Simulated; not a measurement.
Isolated molecules relaxed with PBE0-D4/def2-TZVP; ΔE leaves out vibrations. CCSD(T)/CBS adds triple-zeta CCSD(T) − MP2 to the extrapolated MP2 energy (def2 sets, frozen cores). DFT in def2-TZVPP. For Ge outer-core shells are correlated without core-valence functions, which leaves a few kJ/mol of doubt a bond. Scalar relativity is left out up to krypton. Each species was taken in one conformer, which may not be the lowest.

Reaction (cleavage of the Ge–Si bond): `C#C[SiH2][GeH3]` + `CN[SiH2]O` → `C[N]([GeH3])[SiH2]O` + `C#C[SiH3]`

`C#C[SiH2][GeH3]`:

```xyz
10

C     0.358   -2.561    0.887
C     0.531   -1.373    0.775
Si    0.740    0.425    0.558
Ge   -0.858    1.201   -1.025
H     0.211   -3.612    0.991
H     0.543    1.096    1.869
H     2.120    0.697    0.081
H    -0.655    0.495   -2.374
H    -2.283    0.914   -0.526
H    -0.708    2.718   -1.236
```

`CN[SiH2]O`:

```xyz
11

C    -0.424   -1.140   -0.998
N     0.142    0.173   -0.784
Si    0.665    0.794    0.715
O    -0.468    1.454    1.719
H    -1.521   -1.143   -1.020
H    -0.109   -1.806   -0.190
H    -0.067   -1.580   -1.934
H    -0.040    0.820   -1.535
H     1.578    1.924    0.439
H     1.308   -0.352    1.415
H    -1.064    0.858    2.173
```

`C[N]([GeH3])[SiH2]O`:

Cartesian coordinates in Å:
```
C 0.697 -0.142 -1.429
N 0.144 -0.253 -0.088
Ge -1.325 -1.359 0.070
Si 0.662 0.785 1.169
O -0.145 2.215 1.330
H 1.639 0.414 -1.409
H 0.022 0.373 -2.125
H 0.917 -1.129 -1.852
H -0.916 -2.763 -0.413
H -1.749 -1.371 1.543
H -2.468 -0.841 -0.826
H 0.424 0.112 2.464
H 2.100 1.069 0.901
H -0.001 2.890 0.665
```

`C#C[SiH3]`:

```xyz
7

C     1.849    0.245   -0.604
C     0.712    0.094   -0.233
Si   -1.007   -0.133    0.329
H     2.855    0.378   -0.933
H    -1.432    1.058    1.104
H    -1.891   -0.302   -0.850
H    -1.087   -1.340    1.188
```

CCSD(T)/CBS gives +1.8 kcal/mol.

(1) Another level gave +2.3 kcal/mol. Which?
A. ωB97M-V/def2-TZVPP
B. r2SCAN-D4/def2-TZVPP
C. PBE-D4/def2-TZVPP
D. MP2/def2-TZVPP

Largest T1 diagnostic among the species: 0.013.

Answers

(1) A. ωB97M-V 2.3, r2SCAN-D4 4.1, PBE-D4 5.8, MP2/def2-TZVPP -0.2 kcal/mol.

From PBE to PBE0 (25 % exact exchange), in def2-TZVPP and without D4, ΔE moves by −0.8 kcal/mol. The D4 term adds −1.5 kcal/mol with B3LYP and −0.8 kcal/mol with PBE0; it sums over pairs of atoms, weighted by their polarisabilities, and B3LYP, whose exchange is more repulsive, gets the larger term.

B3LYP here is the variant with VWN-RPA as its local correlation; programs differ in this.

CCSD(T)/CBS has its own doubt, a few kJ/mol and more with outer-core shells, so smaller differences from it don't rank the levels.

Wall times of runs on species here (7 to 14 atoms): PBE-D4/def2-TZVPP single point (4 runs), 0.85 to 4.6 s each on 2 to 4 threads, plus one NVIDIA H100 GPU for one of the runs; PBE0-D4/def2-TZVPP single point (4 runs), 0.85 to 6 s each on 2 to 4 threads, plus one NVIDIA H100 GPU for one of the runs; B97M-V/def2-TZVPP single point (3 runs), 2.4 to 11 s each on 2 to 4 threads; wB97M-V/def2-TZVPP single point (4 runs), 3.2 to 18 s each on 2 to 4 threads, plus one NVIDIA H100 GPU for one of the runs; CCSD(T)/def2-TZVPP single point (4 runs), 6.5 s to 5.7 min each on 2 to 4 threads, plus one NVIDIA H100 GPU for one of the runs; PBE0-D4/def2-TZVP vibrational analysis (3 runs), 29 s to 2.4 min each on 2 to 4 threads. They ran on various AMD EPYC and Arm Neoverse processors (where recorded). Some hosts and some GPUs were shared with other jobs. The program was a development build.
